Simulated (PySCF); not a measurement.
C2H8F2GeSi.
SMILES with atom numbers: `[F:1][CH:2]([F:3])[SiH2:4][CH2:5][GeH3:6]`

The computed photoelectron lines, unassigned: C 1s: 290.29 (area 1), 294.82 (area 1) eV; F 1s: 692.98 eV; Si 1s: 1846.62 eV; Si 2p3/2: 106.88 eV.

Theory: delta-SCF UKS SCAN, pcX-2 on the ionised atom, pcseg-1 elsewhere, spin-free X2C in PySCF. Geometry: PBE0-D3(BJ)/def2-SVP, one conformer, isolated molecule.

Task: Order the carbon atoms by C 1s binding energy.

Result: 290.29 eV: C5 (sp3 carbon bound to silicon); 294.82 eV: C2 (CHF2 carbon). The listed C 1s values span 4.53 eV, from C5 (bonded to 2 H, Ge and Si) to C2 (bonded to 2 F, H and Si). Summing the Pauling electronegativity differences to the bonded atoms, each weighted by its formal bond order, gives -1.89 for the lowest site and +1.86 for the highest.

Bonded neighbours of each site: F1/F3: C; C2: 2 F, H and Si; Si4: 2 C and 2 H; C5: 2 H, Ge and Si.

Task: Which photon wavelength matches the C 1s of C5 threshold?

Result: λ = hc/E = 12398.42 eV Å / 290.29 eV = 42.710 Å.

One atom of each set of topologically equivalent atoms was ionised and stands for the set; in this conformer not all members are related by symmetry, and their own values weren't computed. The 2p values aren't plain energy differences: one relaxed spin-free 2p hole is combined with a matrix within the shell (ground-state 2p orbital-energy differences and spin–orbit coupling). 2p3/2, the mean of its two sublevels, lies a third of the splitting below the shell's mean and 2p1/2 two thirds above it; the statistical areas are 2:1. 2p1/2 minus 2p3/2 (ligand field included): Si 0.62 eV. No level of germanium is listed.

On one thread of an Arm Neoverse N1 (shared host), this took 78 s and 0.66 GiB of memory at its peak.

The values belong to the conformer `[F:1][CH:2]([F:3])[SiH2:4][CH2:5][GeH3:6]`: F1–C2–Si4–C5 -171°, C2–Si4–C5–Ge6 -60°.
